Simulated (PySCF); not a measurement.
## Electron correlation in P⁻ (phosphorus, charge -1)

[Ne] 3s2 3p4, high-spin 3P determinant. All numbers are calculated (PySCF 2.14, no relativity, point nucleus, in dyall-acv3z (19s12p6d4f, 113 functions)). Frozen: 1s2; 14 electrons correlated; the 18 highest virtual orbitals of each spin left out.

| level | correlation energy (mhartree) |
| --- | --- |
| CCSD | -436.44 |
| (T) | -9.83 |
| CCSD(T) | -446.27 |

Diagnostics: T1 = 0.011, D1 = 0.0386, largest double amplitude 0.040.

Is a single reference adequate?

Yes: T1 lies below 0.03 and no double amplitude reaches 0.07.
